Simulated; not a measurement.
PBE against CAM-B3LYP for Al(Me)F (SMILES [CH3][Al][F]), multiplicity 2. Each level is taken at its own relaxed geometries (where no basis is named, def2-TZVP; DFT functionals carry a dispersion term only where D3 is named).

The structure compared is the lowest at CAM-B3LYP among those that both levels reach and that pass the checks made (modes over 15 cm⁻¹, clear bonding, no singlet with degenerate open orbitals and, where defined, T1 under 0.022 for singlets or 0.03 for open shells and <S²> within 0.1 of the pure value). Its geometry at CAM-B3LYP:

```xyz
6

Al     0.6064    -0.8138     0.9652
C      0.0423     0.5479    -0.3302
H     -0.0549     0.0841    -1.3145
H      0.7385     1.3819    -0.3998
H     -0.9394     0.9296    -0.0402
F     -0.3927    -2.1296     1.1196
```
Charge 0, spin multiplicity 2.

```tsv
quantity	PBE	CAM-B3LYP	PBE − CAM-B3LYP
Cs saddle (mode on H atoms) above the Cs minimum (kcal/mol)	0.1	0.1	0.0
mean C–Al bond (Å)	1.982	1.962	+0.020
mean C–H bond (Å)	1.100	1.091	+0.009
mean F–Al bond (Å)	1.681	1.659	+0.022
highest mode (cm⁻¹)	3075	3148	-73
harmonic zero-point energy (kcal/mol)	22.52	23.34	-0.82
```

Energy differences are electronic, without zero-point terms. The ab initio and DFT runs are unrestricted. Only some starts were tried; other isomers or loose complexes may lie lower. Modes are matched by rank, not by symmetry. 

CAM-B3LYP is itself an approximate functional, so these are differences between two approximations. Differences are taken before rounding.
Like structures have the same bonds, angles within 12° and torsions within 30°; open shells and d-metal species must also agree within 0.045 Å and 12 % in the top mode, and such a diatomic may not be both longer by over 0.015 Å and stiffer by over 3 % at one level, to screen out the grossest mismatches of electronic state.
Bonds are judged by distance (1.2 times the sum of covalent radii, 1.32 for bridging hydrogen, 1.5 where pieces are held stiffly; atoms across a flat four-ring of two O, N, S or halogen bridges, and doubly bridged s-block atoms, are not joined).
